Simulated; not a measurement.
Diphenyliodonium salts: binding per atom (eV) at several levels, gas phase, relaxed structures. Core potentials for I in the def2 sets, no spin–orbit coupling. Binding counts from free atoms in the multiplicity of their measured ground term, without zero-point energy. A dash marks a value that wasn't run or was left out as unsound. The structures are stationary points that may keep the symmetry of their start. Correlated methods freeze inner cores and use unrestricted references for open shells. Remarks come from the PBE and PBE0 runs and from stability tests at other levels; not every state was tested.

```tsv
species	state	geometry	PBE-D4/def2-SVP	PBE-D4/def2-TZVP	r2SCAN-D4/def2-TZVP	PBE0-D4/def2-SVP	PBE0-D4/def2-TZVP	MP2/def2-SVP	remarks
diphenyliodonium bromide (C12H10BrI)	singlet	PBE-D4/def2-SVP	4.97	4.91	4.75	4.85	4.78	4.62	–
diphenyliodonium chloride (C12H10ClI)	singlet	r2SCAN-D4/def2-SVP	4.99	4.93	4.76	4.86	4.80	4.63	–
diphenyliodonium iodide (C12H10I2)	singlet	PBE-D4/def2-SVP	4.96	4.90	4.73	4.83	4.77	4.61	restricted SCF unstable in HF
diphenyliodonium hydroxide (C12H11IO)	singlet	PBE-D4/def2-SVP	4.97	4.92	4.75	4.84	4.78	4.62	–
diphenyliodonium dicyanamide (C14H10IN3)	singlet	PBE-D4/def2-SVP	5.26	5.19	4.97	5.09	5.03	–	restricted SCF unstable in HF
diphenyliodonium cyclic bis(sulfonyl)imide (C15H10F6INO4S2)	singlet	PBE-D4/def2-SVP	4.87	4.85	4.64	4.66	4.66	4.43	–
```

Timing: 73 timed runs behind this (inputs of 24 to 39 atoms) took 4.7 s to 3.4 min of wall time each (median 18 s), on 2 to 4 threads of various AMD EPYC and Arm Neoverse processors, plus one NVIDIA H100 GPU for 21 of the runs. The hosts and some GPUs were shared, and the program was a development build.
